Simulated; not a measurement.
Species: Cm+. Configuration: [Rn] 5f7 7s2 (the NIST ground configuration).

Method: Dirac Kohn-Sham, PBEsol, spin-unpolarised, spherical densities, finite nucleus; open shells are shared between the two j in proportion to 2j + 1; Fermi nuclear charge, rms radius 5.8153 fm; computed with a radial shooting solver on a logarithmic mesh with Libxc functionals.

Energy parts (eV):
| part | energy |
|---|---|
| total | -852578.33 |
| kinetic | 1067924.95 |
| electron-nucleus | -2221715.05 |
| Hartree | 315098.31 |
| exchange-correlation | -13886.54 |

Orbitals (lengths in bohr, moments of r in powers of bohr; <r^-3> diverges for s and p1/2; r(max) is where P^2 peaks):
| orbital | occ. | eigenvalue (eV) | <r^-3> | r(max) | small-component weight |
|---|---|---|---|---|---|
| 1s1/2 | 2 | -128329.4 | - | 0.007514 | 1.41e-01 |
| 2s1/2 | 2 | -24373.27 | - | 0.04548 | 3.34e-02 |
| 2p1/2 | 2 | -23569.99 | - | 0.03202 | 3.37e-02 |
| 2p3/2 | 4 | -18833.41 | 41280 | 0.04148 | 2.79e-02 |
| 3s1/2 | 2 | -6244.969 | - | 0.1286 | 1.16e-02 |
| 3p1/2 | 2 | -5871.494 | - | 0.1187 | 1.15e-02 |
| 3p3/2 | 4 | -4768.041 | 10430 | 0.1374 | 9.84e-03 |
| 3d3/2 | 4 | -4173.152 | 1865 | 0.1052 | 9.74e-03 |
| 3d5/2 | 6 | -3954.719 | 1398 | 0.1102 | 9.33e-03 |
| 4s1/2 | 2 | -1638.349 | - | 0.2856 | 4.26e-03 |
| 4p1/2 | 2 | -1466.436 | - | 0.2810 | 4.17e-03 |
| 4p3/2 | 4 | -1172.481 | 2818 | 0.3168 | 3.52e-03 |
| 4d3/2 | 4 | -898.2600 | 477.4 | 0.3038 | 3.30e-03 |
| 4d5/2 | 6 | -844.9808 | 347.8 | 0.3139 | 3.15e-03 |
| 4f5/2 | 6 | -483.7926 | 88.20 | 0.2641 | 2.81e-03 |
| 4f7/2 | 8 | -469.4053 | 82.06 | 0.2685 | 2.75e-03 |
| 5s1/2 | 2 | -379.2678 | - | 0.5865 | 1.43e-03 |
| 5p1/2 | 2 | -310.0248 | - | 0.6004 | 1.33e-03 |
| 5p3/2 | 4 | -236.6463 | 700.2 | 0.6731 | 1.10e-03 |
| 5d3/2 | 4 | -134.7377 | 100.2 | 0.7191 | 8.94e-04 |
| 5d5/2 | 6 | -123.7767 | 71.74 | 0.7423 | 8.42e-04 |
| 5f5/2 | 3 | -15.2300 | 9.106 | 0.9105 | 4.23e-04 |
| 5f7/2 | 4 | -13.8233 | 8.209 | 0.9287 | 4.03e-04 |
| 6s1/2 | 2 | -63.4596 | - | 1.235 | 3.53e-04 |
| 6p1/2 | 2 | -42.8758 | - | 1.339 | 2.84e-04 |
| 6p3/2 | 4 | -30.8631 | 108.2 | 1.539 | 2.09e-04 |
| 6d3/2 | 0 | -9.2060 | 7.167 | 2.094 | 8.63e-05 |
| 6d5/2 | 0 | -8.4526 | 4.815 | 2.207 | 7.65e-05 |
| 7s1/2 | 2 | -10.5444 | - | 3.078 | 5.15e-05 |
| 7p1/2 | 0 | -6.7965 | - | 3.694 | 3.43e-05 |
| 7p3/2 | 0 | -5.5601 | 11.72 | 4.243 | 2.72e-05 |

The highest occupied level is 7s1/2 at -10.544 eV. Summed over all electrons, <r^2> = 78.36 bohr^2, which gives a Langevin (diamagnetic) susceptibility term of -62.1 x 10^-6 cm^3/mol.

Timing: the run behind this took 0.31 s of wall time on one thread (processor not recorded).
